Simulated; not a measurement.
Final energies of [CuCl]+ in kcal/mol relative to the state "doublet", each level at its own relaxed geometry (unnamed code in def2-TZVP; the program runs unrestricted). An optimiser finds the nearest stationary point, so a lower structure may exist.

The multiplicity alone is fixed; the levels may sit in different spatial states of the open shells. CCSD(T) was run as well and is left out as doubtful (T1 = 0.071).

The structure taken as zero, at PBE0/def2-TZVP:

```xyz
2

Cu    -0.6437    -0.5818    -0.5819
Cl     0.6437     0.5818     0.5819
```
Charge +1, spin multiplicity 2.

```csv
state,ends at PBE0 as,PBE,r2SCAN,B3LYP (VWN5),PBE0
doublet,bonds of the start (C∞v),0.0,0.0,0.0,0.0
quartet,bonds of the start (C∞v),86.8,82.4,79.4,79.2
```
